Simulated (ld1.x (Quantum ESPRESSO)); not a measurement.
# Hf: PAW pseudisation with PBEsol, scalar-relativistic reference atom.

Hf, PAW, made with ld1.x (Quantum ESPRESSO) 7.5 (PBEsol, scalar-relativistic). Core [Kr] 4d10 4f14, reference 5s2 5p6 5d2 6s2 6p0. Waves: 5s (bound): rcut 1.75, rcutus 2.22 bohr; 6s (bound): rcut 1.75, rcutus 2.22 bohr; 5p (bound): rcut 1.85, rcutus 2.00 bohr; 6p (bound, empty): rcut 1.85, rcutus 2.00 bohr; 5d (bound): rcut 2.00, rcutus 2.20 bohr; 5d channel at 2 Ry: rcut 2.00, rcutus 2.20 bohr. Local part: all-electron potential smoothed inside 1.85 bohr (lloc = -1). Core correction: Bessel-smoothed model core inside 1.95 bohr. Augmentation charge: PSQ, inside the norm-conserving radii.

All-electron outer shells of the reference configuration (PBEsol, scalar-relativistic, ld1.x):

```
shell  level (eV)  outermost node (bohr)  outermost maximum (bohr)
   4d     -206.51                   0.23                      0.47
   5s      -67.04                   0.55                      1.01
   5p      -35.59                   0.60                      1.16
   4f      -16.86                      –                      0.45
   6s       -5.13                   1.37                      2.89
   5d       -2.71                   0.67                      1.69
   6p       -1.37                   1.66                      4.05
```

**Question.** Does the generator finish with these settings?

**Answer.** Yes, a potential is produced and its reference levels are reproduced.

**Question.** Is the overlap operator S = 1 + Σ q|β⟩⟨β| positive definite (Bessel basis up to 400 Ry)?

**Answer.** No: its lowest eigenvalue is -0.721, in the d channel, so the generalised eigenproblem breaks down once the basis is large enough.

Its largest configuration-test error is -13 meV (5s2 5p6 5d2 6s0 6p0). Test run stopped at test 3 of 7 (negative rho).

The ghost test of this file was not conclusive. Its overlap operator is not positive definite in a basis up to 400 Ry (lowest eigenvalue p -0.18, d -0.72), so the file is unfit for use: the generalised eigenproblem breaks down once the basis is large enough, and its test numbers describe a broken file.

Time and hardware: the calculation behind this took 5 s on one thread (processor not recorded).
